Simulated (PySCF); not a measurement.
**[Ce(CO)]3+ relaxed at several levels**

Computed with PySCF 2.14.0, def2-SVP on the ligands, density fitting, scalar-relativistic core potentials, no spin-orbit coupling, vacuum. Each row is relaxed at its own level from the same template. Distances are means of the shortest metal–ligand contacts, charges and spins Mulliken's; removal energies are rigid, with the ligand's formal charge and no counterpoise, so too large; for an anion taken off a cation in vacuum most of it is the attraction of opposite charges, and multiply charged cations can part far more cheaply with an electron moved from ligand to metal. lcecp potentials hold a fixed number of 4f electrons in the core, out of states, spins and gaps.

```
level      basis on the metal  point group  M–CO (Å)  charge on M (e)  removal of one CO (eV)  strongest infrared band, degenerate modes summed (cm⁻¹)  unstable modes (below −25 cm⁻¹)
 BP86  lcecp-1-SVP with ECP47          C∞v     2.722             2.66                    2.59                                                      237                                0
```

(1) What does the calculation give for PBE0, lcecp-1-SVP with ECP47?

One start shape was tried for each, so a minimum needn't be the lowest isomer.

Results:

(1) point group: C∞v, M–CO (Å): 2.718, charge on M (e): 2.70, removal of one CO (eV): 2.44, strongest infrared band, degenerate modes summed (cm⁻¹): 243, unstable modes (below −25 cm⁻¹): 0.
```xyz
3

Ce    0.0000    0.0000   -0.6821
C     0.0000    0.0000    2.0362
O     0.0000    0.0000    3.1478
```

Run times: 5 of the runs behind this (PySCF; inputs of 3 atoms) took 0.1 to 35 s of wall time each (median 9.3 s), on 2 threads of Arm Neoverse V2 or Intel Xeon at 2.5 GHz (Skylake/Cascade Lake). The hosts were shared with other jobs, which can slow a run.
